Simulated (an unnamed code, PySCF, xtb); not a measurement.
Breaking the B1–H2 bond in BH6N (SMILES B.N) (multiplicity 1 held, fragments rigid). Energies count from the point at 1.208 Å.
Geometry at that point (charge 0, multiplicity 1):
```xyz
8

B      0.24111     0.71647     0.54143
H      1.06053     0.26654     1.30683
H      0.69017     1.54277    -0.21704
H     -0.78509     1.06009     1.07862
N     -0.18886    -0.56121    -0.42411
H     -0.58239    -1.31761     0.12826
H      0.61665    -0.92531    -0.92480
H     -0.88340    -0.28034    -1.11029
```

```json
[
 {"level": "GFN2-xTB", "energy at R = 3.866 Å (eV)": "4.756", "cost": "-"},
 {"level": "R-HF/3-21G", "energy at R = 3.866 Å (eV)": "7.145", "cost": "-"},
 {"level": "R-HF/6-31G*", "energy at R = 3.866 Å (eV)": "6.987", "cost": "-"},
 {"level": "U-HF/6-31G*", "energy at R = 3.866 Å (eV)": "3.827", "cost": "-"},
 {"level": "R-HF/cc-pVTZ", "energy at R = 3.866 Å (eV)": "6.231", "cost": "-"},
 {"level": "U-HF/cc-pVTZ", "energy at R = 3.866 Å (eV)": "3.724", "cost": "-"},
 {"level": "R-PBE/cc-pVTZ", "energy at R = 3.866 Å (eV)": "5.076", "cost": "×1"},
 {"level": "U-PBE/cc-pVTZ", "energy at R = 3.866 Å (eV)": "4.474", "cost": "-"},
 {"level": "R-BP86/6-31G*", "energy at R = 3.866 Å (eV)": "5.242", "cost": "-"},
 {"level": "R-r2SCAN/cc-pVTZ", "energy at R = 3.866 Å (eV)": "5.363", "cost": "×2"},
 {"level": "U-r2SCAN/cc-pVTZ", "energy at R = 3.866 Å (eV)": "4.381", "cost": "-"},
 {"level": "R-B3LYP/6-31G*", "energy at R = 3.866 Å (eV)": "5.692", "cost": "-"},
 {"level": "U-B3LYP/6-31G*", "energy at R = 3.866 Å (eV)": "4.708", "cost": "-"},
 {"level": "R-B3LYP/cc-pVTZ", "energy at R = 3.866 Å (eV)": "5.389", "cost": "×2"},
 {"level": "U-B3LYP/cc-pVTZ", "energy at R = 3.866 Å (eV)": "4.582", "cost": "-"},
 {"level": "R-wB97X-V/cc-pVTZ", "energy at R = 3.866 Å (eV)": "6.112", "cost": "×4"},
 {"level": "U-wB97X-V/cc-pVTZ", "energy at R = 3.866 Å (eV)": "4.740", "cost": "-"},
 {"level": "R-MP2/6-31G*", "energy at R = 3.866 Å (eV)": "6.129", "cost": "-"},
 {"level": "R-MP2/cc-pVTZ", "energy at R = 3.866 Å (eV)": "6.091", "cost": "-"},
 {"level": "U-MP2/cc-pVTZ", "energy at R = 3.866 Å (eV)": "4.581", "cost": "-"},
 {"level": "R-SCS-MP2/cc-pVTZ", "energy at R = 3.866 Å (eV)": "5.947", "cost": "-"},
 {"level": "U-SCS-MP2/cc-pVTZ", "energy at R = 3.866 Å (eV)": "4.699", "cost": "-"},
 {"level": "R-CCSD/cc-pVTZ", "energy at R = 3.866 Å (eV)": "5.044", "cost": "-"},
 {"level": "U-CCSD/cc-pVTZ", "energy at R = 3.866 Å (eV)": "4.647", "cost": "-"},
 {"level": "R-CCSD(T)/cc-pVTZ", "energy at R = 3.866 Å (eV)": "3.858", "cost": "×30"},
 {"level": "U-CCSD(T)/cc-pVTZ", "energy at R = 3.866 Å (eV)": "4.666", "cost": "-"},
 {"level": "CASSCF(2,2)/cc-pVTZ", "energy at R = 3.866 Å (eV)": "4.080", "cost": "-"},
 {"level": "SC-NEVPT2 on CASSCF(2,2)/cc-pVTZ", "energy at R = 3.866 Å (eV)": "4.474", "cost": "-"},
 {"level": "FIC-NEVPT4(SD) on CASSCF(2,2)/cc-pVTZ", "energy at R = 3.866 Å (eV)": "4.595", "cost": "-"},
 {"level": "FIC-MRCISD on CASSCF(2,2)/cc-pVTZ", "energy at R = 3.866 Å (eV)": "4.540", "cost": "-"},
 {"level": "FIC-MRCISD+Q on CASSCF(2,2)/cc-pVTZ", "energy at R = 3.866 Å (eV)": "4.612", "cost": "-"}
]
```

The rows run from 3.724 (U-HF/cc-pVTZ) to 7.145 eV (R-HF/3-21G). In cc-pVTZ the value moves R-HF 6.231, R-MP2 6.091, R-CCSD 5.044, R-CCSD(T) 3.858, a shift of -2.373 from R-HF to R-CCSD(T). With the bond this far stretched, restricted coupled cluster fails: R-CCSD ends too high and R-CCSD(T) falls too low (U-CCSD(T) gives 4.666, FIC-MRCISD+Q 4.612), so neither value is the bond's true energy. The 4 U-functionals in cc-pVTZ without D3 or D4 span 0.360, from U-r2SCAN to U-wB97X-V.

Restricted levels (R-, RO-) in cc, def2 and unpolarised 6-31G sets keep to the state of the molecule at rest. Unrestricted levels (U-) break spin symmetry where that is lower. Active spaces are followed from a long bond inwards. Levels need not reach the same state.

Frozen-core correlation. Rows in 3-21G, 6-31G* carry no dispersion term and start afresh at each structure (6-31G* with six Cartesian d functions). MP2/6-31G* freezes PySCF's default core.

Doubts at one or more of the structures used: a restricted determinant that unrestricted orbitals would lower (R-HF/3-21G, R-HF/6-31G*, R-HF/cc-pVTZ, R-PBE/cc-pVTZ, R-BP86/6-31G*, R-r2SCAN/cc-pVTZ, R-B3LYP/6-31G*, R-B3LYP/cc-pVTZ, R-wB97X-V/cc-pVTZ, R-MP2/6-31G*, R-MP2/cc-pVTZ, R-SCS-MP2/cc-pVTZ, R-CCSD/cc-pVTZ, R-CCSD(T)/cc-pVTZ); a spin-contaminated determinant (U-HF/6-31G*, U-HF/cc-pVTZ, U-PBE/cc-pVTZ, U-r2SCAN/cc-pVTZ, U-B3LYP/6-31G*, U-B3LYP/cc-pVTZ, U-wB97X-V/cc-pVTZ, U-MP2/cc-pVTZ, U-SCS-MP2/cc-pVTZ, U-CCSD/cc-pVTZ, U-CCSD(T)/cc-pVTZ); other coupled-cluster roots lie near (R-CCSD/cc-pVTZ, R-CCSD(T)/cc-pVTZ); T1 above 0.05 (R-CCSD/cc-pVTZ, R-CCSD(T)/cc-pVTZ).

Run with the unnamed code with Gaussian orbitals; PySCF for 3-21G rows, 6-31G* rows; xtb for the GFN methods. Each number belongs to the level named beside it. The GFN methods have no spin term and hold the electronic entropy of 300 K.

Costs are rough ratios of core time to R-PBE/cc-pVTZ (about 1.2 s over the structures, on one shared machine); a dash marks a level with no comparable run of its own.
